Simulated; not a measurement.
Saddle point of CH₇AlO₃, singlet (AlH₃O₃ ([OH][Al]([OH])[OH]) + CH₄ → CH₅AlO₂ ([CH3][Al]([OH])[OH]) + H₂O (still joined by a long Al–O bond); bonds formed: Al1–C6, O2–H5; bonds broken: H5–C6; bonds weakened to dative contacts: Al1–O2), PBE0-D4/def2-TZVP structure:

| atom | x (Å) | y (Å) | z (Å) |
| --- | --- | --- | --- |
| Al1 | 0.5580 | 0.1658 | 0.2589 |
| O2 | -0.0032 | 1.4759 | -0.9123 |
| O3 | 0.6070 | 0.5454 | 1.9153 |
| O4 | 1.8196 | -0.6505 | -0.5521 |
| H5 | -0.8222 | 0.5968 | -0.7971 |
| C6 | -1.3660 | -0.5935 | -0.1250 |
| H7 | 0.4276 | 1.5007 | -1.7725 |
| H8 | 1.4087 | 0.7575 | 2.3874 |
| H9 | 2.4280 | -1.2488 | -0.1254 |
| H10 | -1.8147 | -0.5080 | 0.8676 |
| H11 | -1.0655 | -1.6306 | -0.3055 |
| H12 | -2.1773 | -0.4108 | -0.8392 |

Energies are electronic, without zero-point energy. Barriers and step energies count from the start structure reached by relaxing down the imaginary mode; all methods use the PBE0-D4 structures, on which another method's saddle can fall below an end. Program: an electronic-structure code. Basis: def2-TZVPP, with def2-QZVPP for the basis limit. Cores are frozen in the correlated methods. B3LYP uses VWN-RPA correlation. Extrapolation: Hartree–Fock as exp(−7.88 √X), correlation as X^−2.97.

| method | barrier (kJ/mol) | step energy (kJ/mol) |
| --- | --- | --- |
| SPW92 | 84.0 | 34.2 |
| PBE-D4 | 118.4 | 54.3 |
| BLYP-D4 | 141.6 | 68.3 |
| r2SCAN-D4 | 126.9 | 57.8 |
| B97M-V | 145.7 | 60.1 |
| PBE0-D4 | 128.0 | 52.0 |
| B3LYP-D4 | 146.8 | 64.9 |
| r2SCAN0-D4 | ? | 55.2 |
| BHLYP-D4 | 160.0 | 63.1 |
| CAM-B3LYP-D4 | 145.2 | 60.7 |
| wB97X-V | ? | 57.3 |
| wB97M-V | ? | 54.9 |
| B2PLYP | 149.3 | 64.3 |
| PBE-QIDH | 137.3 | 53.3 |
| RPA on PBE | 147.7 | 59.7 |
| HF | 202.0 | 74.8 |
| MP2 | 143.1 | 60.3 |
| CCSD | 156.2 | 60.1 |
| CCSD(T) | 147.5 | 57.9 |

Task: Fill in the withheld barriers. (Judge from chemistry; the value comes from the calculation.)

Result: By the calculation: r2SCAN0-D4 133.8; wB97M-V 141.2; wB97X-V 142.9 kJ/mol. Each is the energy of the saddle less that of the start structure, by the same method.

For comparison, the barrier by CCSD(T) at an estimated basis limit (MP2 extrapolated from triple and quadruple zeta, plus CCSD(T) − MP2 in triple zeta) is 146.4 kJ/mol.

T1 diagnostic: at most 0.012.

Labels in which every atom is bracketed show which atoms are joined, not bond orders.

For scale, one of the runs: CCSD(T)/def2-TZVPP, 264 basis functions, launched by `dft run in.yaml --threads 8 --pin off --events-out ev --progress --plain --max-ram 19148MiB`. Time: 51 s of wall clock on 8 CPU threads of an Intel Xeon; the host was shared. Peak host memory: 6.8 GiB.
